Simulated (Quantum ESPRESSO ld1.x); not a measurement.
The mean radii <r> (bohr) of the occupied orbitals of an atom or ion are listed with their occupations. Method: scalar-relativistic Kohn-Sham, LDA (Slater exchange, VWN5 correlation), spin-polarised, spherical densities, point nucleus; computed with ld1.x of Quantum ESPRESSO 7.5.

| orbital | occ. | <r> |
|---|---|---|
| 1s up | 1 | 0.01299 |
| 1s down | 1 | 0.01299 |
| 2s up | 1 | 0.05454 |
| 2s down | 1 | 0.05454 |
| 2p up | 3 | 0.05132 |
| 2p down | 3 | 0.05132 |
| 3s up | 1 | 0.1408 |
| 3s down | 1 | 0.1408 |
| 3p up | 3 | 0.1458 |
| 3p down | 3 | 0.1458 |
| 3d up | 5 | 0.1328 |
| 3d down | 5 | 0.1328 |
| 4s up | 1 | 0.3031 |
| 4s down | 1 | 0.3031 |
| 4p up | 3 | 0.3277 |
| 4p down | 3 | 0.3276 |
| 4d up | 5 | 0.3385 |
| 4d down | 5 | 0.3383 |
| 4f up | 7 | 0.3296 |
| 4f down | 7 | 0.3291 |
| 5s up | 1 | 0.6057 |
| 5s down | 1 | 0.6042 |
| 5p up | 3 | 0.6682 |
| 5p down | 3 | 0.6671 |
| 5d up | 5 | 0.7354 |

Name the element and its charge. Open shells, if any, are filled with parallel spins first.

Answer. Z = 95, americium, charge +22: Am22+ in [Xe] 4f14 5d5. The 1s radius gives Z: for a bare nucleus <r> = (2 gamma + 1)/(2Z) with gamma = sqrt(1 - (Z/c)^2), 0.01285 bohr for Z = 95, and screening makes it slightly larger (0.01299 here). The occupations add up to 73, and the charge is Z minus that.

Time and hardware: the run behind this took 0.94 s (wall time) on one thread (processor not recorded).
